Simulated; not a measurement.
No XXXIII, 70 electrons, occupied as [Xe] 4f14 5d2 (the NIST ground configuration).

Calculated with a radial shooting solver on a logarithmic mesh with Libxc functionals: scalar-relativistic Kohn-Sham, PBE, spin-polarised, spherical densities, finite nucleus; open shells are filled with parallel spins first (spin-orbit coupling, left out, can overturn this in heavy ions); Fermi nuclear charge, rms radius 5.9 fm (estimated from 0.836 A^(1/3) + 0.57 fm).

Energy parts (eV):
| part | energy |
|---|---|
| total | -982165.28 |
| kinetic | 1216577.25 |
| electron-nucleus | -2472486.55 |
| Hartree | 288189.89 |
| exchange-correlation | -14445.88 |

Orbitals (lengths in bohr, moments of r in powers of bohr; r(max) is where P^2 peaks; r(90%) holds 90 % of the orbital's charge):
| orbital | occ. | eigenvalue (eV) | r(max) | <1/r> | r(90%) | <r> |
|---|---|---|---|---|---|---|
| 1s up | 1 | -150919.0 | 0.006633 | 149.8 | 0.0218 | 0.01161 |
| 1s down | 1 | -150919.0 | 0.006633 | 149.8 | 0.0218 | 0.01161 |
| 2s up | 1 | -30194.30 | 0.04084 | 35.39 | 0.0765 | 0.04869 |
| 2s down | 1 | -30193.52 | 0.04084 | 35.40 | 0.0765 | 0.04869 |
| 2p up | 3 | -24237.89 | 0.03612 | 27.63 | 0.0770 | 0.04691 |
| 2p down | 3 | -24237.19 | 0.03612 | 27.63 | 0.0770 | 0.04691 |
| 3s up | 1 | -8576.177 | 0.1165 | 12.90 | 0.185 | 0.1260 |
| 3s down | 1 | -8575.826 | 0.1165 | 12.90 | 0.185 | 0.1260 |
| 3p up | 3 | -6958.831 | 0.1220 | 10.76 | 0.199 | 0.1327 |
| 3p down | 3 | -6958.454 | 0.1220 | 10.76 | 0.199 | 0.1327 |
| 3d up | 5 | -5777.704 | 0.1003 | 9.846 | 0.188 | 0.1214 |
| 3d down | 5 | -5777.098 | 0.1003 | 9.846 | 0.188 | 0.1214 |
| 4s up | 1 | -2986.218 | 0.2576 | 5.691 | 0.384 | 0.2687 |
| 4s down | 1 | -2985.503 | 0.2576 | 5.690 | 0.384 | 0.2687 |
| 4p up | 3 | -2455.664 | 0.2801 | 4.860 | 0.422 | 0.2934 |
| 4p down | 3 | -2454.999 | 0.2802 | 4.860 | 0.422 | 0.2934 |
| 4d up | 5 | -2002.737 | 0.2818 | 4.394 | 0.444 | 0.3016 |
| 4d down | 5 | -2001.926 | 0.2819 | 4.395 | 0.443 | 0.3015 |
| 4f up | 7 | -1554.892 | 0.2389 | 4.070 | 0.438 | 0.2878 |
| 4f down | 7 | -1554.060 | 0.2389 | 4.072 | 0.438 | 0.2876 |
| 5s up | 1 | -1350.612 | 0.5103 | 2.794 | 0.723 | 0.5185 |
| 5s down | 1 | -1346.955 | 0.5096 | 2.800 | 0.722 | 0.5178 |
| 5p up | 3 | -1160.372 | 0.5635 | 2.444 | 0.798 | 0.5709 |
| 5p down | 3 | -1156.145 | 0.5628 | 2.447 | 0.798 | 0.5705 |
| 5d up | 2 | -981.6659 | 0.6047 | 2.199 | 0.868 | 0.6145 |
| 5d down | 0 | -977.3164 | 0.6041 | 2.200 | 0.869 | 0.6145 |
| 6s up | 0 | -771.1675 | 0.8972 | 1.635 | 1.20 | 0.8733 |
| 6s down | 0 | -768.5844 | 0.8980 | 1.631 | 1.20 | 0.8745 |
| 6p up | 0 | -685.0873 | 0.9852 | 1.468 | 1.31 | 0.9523 |
| 6p down | 0 | -682.7821 | 0.9854 | 1.466 | 1.31 | 0.9531 |

The highest occupied level is 5d up at -981.67 eV. The spin density at the nucleus is -131.8 e/bohr^3 (1s -3.5, 2s -33.9, 3s 6.5, 4s 25.9, 5s -126.8). The density falls to 0.001 e/bohr^3 at r = 1.38 bohr. Spin moment in Bohr magnetons: 2. The electron density at the nucleus is 1.637e+07 e/bohr^3 (large components only).

The calculation behind this took 0.3 s of wall time on one thread (processor not recorded).
